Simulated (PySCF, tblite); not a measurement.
Species: C4H12N2Si2.
SMILES: `N(=C\[C@@H]1C[SiH2]N[SiH2]1)/C`

Jobs on this species (20 atoms, 78 electrons) with PySCF (density fitting) and tblite. Hardware of each: one thread, Arm Neoverse N1 (aarch64), on a shared host. Other jobs ran on the host; a repeat could differ by tens of per cent or more.

```json
{"level and settings": "PBE0/def2-SVPD, IEF-PCM benzene", "work": "6 singlets by full TDDFT, polarisability", "basis functions": "264", "SCF cycles": "?", "wall time": "?"}
{"level and settings": "GFN2-xTB", "work": "L-BFGS relaxation", "basis functions": "–", "SCF cycles": "–", "wall time": "?"}
{"level and settings": "CAM-B3LYP/pcSseg-1", "work": "shieldings, ring-centre shieldings", "basis functions": "210", "SCF cycles": "13", "wall time": "96 s"}
{"level and settings": "PBE0-D3(BJ)/def2-SVP, grid level 1", "work": "geometry optimisation from a GFN2-xTB start shaken at random", "basis functions": "180", "SCF cycles": "72", "wall time": "5.0 min"}
{"level and settings": "PBE0/pcSseg-1, IEF-PCM benzene", "work": "shieldings, ring-centre shieldings, charges and field gradients", "basis functions": "210", "SCF cycles": "14", "wall time": "72 s"}
{"level and settings": "delta-SCF UKS SCAN, pcX-2 on the ionised atom, pcseg-1 elsewhere, spin-free X2C", "work": "ΔSCF core ionisation, 10 holes", "basis functions": "222", "SCF cycles": "172", "wall time": "5.9 min"}
{"level and settings": "PBE0/def2-SVPD", "work": "10 singlets by full TDDFT, 4 Tamm–Dancoff triplets, polarisability, ΔSCF ions", "basis functions": "264", "SCF cycles": "14", "wall time": "15 min"}
{"level and settings": "PBE0/pcSseg-1", "work": "shieldings, ring-centre shieldings, charges and field gradients", "basis functions": "210", "SCF cycles": "14", "wall time": "76 s"}
{"level and settings": "PBE0/pcSseg-1, IEF-PCM methanol", "work": "shieldings, ring-centre shieldings", "basis functions": "210", "SCF cycles": "14", "wall time": "73 s"}
```

Task: Fill in the missing figures.

Result: 
- PBE0/def2-SVPD, IEF-PCM benzene; 6 singlets by full TDDFT, polarisability: 1.9 min, 14 SCF cycles
